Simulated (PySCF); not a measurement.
# CmB: energy against distance

Set-up: basis Cm ANO-RCC-VDZP, B ANO-RCC-VDZP; spin-free X2C with a Gaussian nucleus; PySCF 2.14. Energies in eV from Cm (5f7 6d1 7s2) + B in their ground configurations at the same level. State: decet, about 7.2 electrons in the 5f shell (Mulliken).

All columns are PBE. A positive dipole means Cm(−)B(+).

```
R (Å)  E (eV)  μ (D)  Mulliken charge on Cm (basis-dependent)  HOMO (eV)  LUMO (eV)  Mayer bond order   ⟨S²⟩
2.012  -2.138  -3.63                                     0.25      -3.51      -3.11              2.56  25.10
2.106  -2.479  -3.73                                     0.27      -3.56      -3.02              2.46  25.13
2.200  -2.674  -3.79                                     0.28      -3.62      -3.02              2.37  25.11
2.270  -2.745  -3.83                                     0.29      -3.67      -3.11              2.32  25.08
2.340  -2.766  -3.86                                     0.29      -3.72      -3.19              2.27  25.03
2.410  -2.746  -3.89                                     0.29      -3.76      -3.32              2.22  24.98
2.504  -2.672  -3.91                                     0.28      -3.80      -3.49              2.16  24.91
2.621  -2.526  -3.94                                     0.27      -3.72      -3.67              2.07  24.84
2.761  -2.304  -3.96                                     0.26      -3.63      -3.85              1.95  24.79
```

A fit through these points gives, at Re = 2.338 Å, μ = -3.86 D and dμ/dR = -0.423 D/Å; the reduced mass is 10.54 u.

Q: How strong is the fundamental in the double-harmonic approximation, I = 42.26·(dμ/dR)²/μred km/mol?

A: I = 42.26·(-0.423)²/10.54 = 0.717 km/mol at PBE.

These are scalar-relativistic numbers at best; spin–orbit coupling would shift them, the dissociation energy most. With d or f electrons several states lie close, and the lowest PBE0 determinant need not be the measured ground state.

At some distances an empty level lies below a filled one, because the occupation is held.
